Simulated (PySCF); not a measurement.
B(F)(Me)2(OH2) (C2H8BFO), SMILES B(C)(C)F.O (of its parts, which are bonded in the computed structure), neutral, multiplicity 1.

The structure is a stationary point at B3LYP-D3(BJ)/def2-SVP. The structure was generated by enumeration; whether it is a known compound was not checked.

Two levels are set side by side: PBE/def2-TZVP (PySCF) and r2SCAN/def2-TZVP (PySCF). Same geometry, gas phase. Differences are taken from unrounded values.

| quantity | r2SCAN |
|---|---|
| orbital gap (eV) | 6.69 |
| highest occupied level (eV) | -6.80 |
| lowest empty level (eV) | -0.11 |
| dipole moment (D) | 2.94 |
| mean polarisability (bohr³) | 48.2 |

What does PBE give, and how far is it from r2SCAN? (Estimate from the structure and the level; the computed values follow.)


```csv
quantity,PBE,PBE minus r2SCAN
orbital gap (eV),5.64,-1.06
highest occupied level (eV),-6.49,0.31
lowest empty level (eV),-0.85,-0.74
dipole moment (D),2.91,-0.03
mean polarisability (bohr³),49.9,1.7
```

Rough cost on one machine, each run with all the roots and properties that it gave: r2SCAN against PBE about 5 times.
